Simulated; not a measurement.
Family: metal-centred boron wheels and drums. Isolated molecules, 0 K electronic values unless said otherwise. Each species was relaxed from one start; no search for lower structures was made at this level. Multiplicities of some members were assumed. In the def2 sets, heavy atoms carry core potentials.

All values below come from r2SCAN-D4/def2-SVPD // PBE-D3(BJ)/def2-SVP.

```csv
species,HOMO (eV),coordination number,LUMO (eV),mean distance from the central atom to its bonded neighbours (Å)
RuB9- wheel,-1.77,9,–,2.257
IrB9 wheel,?,9,-4.64,2.283
TaB10- wheel,-2.05,10,?,2.500
NbB10- wheel,-2.08,10,?,2.499
RhB18- drum,?,18,–,2.476
```

Q: Some entries are withheld; supply them.

A: 
- IrB9 wheel, HOMO (eV): -6.50
- TaB10- wheel, LUMO (eV): -1.04
- NbB10- wheel, LUMO (eV): -0.87
- RhB18- drum, HOMO (eV): -1.28
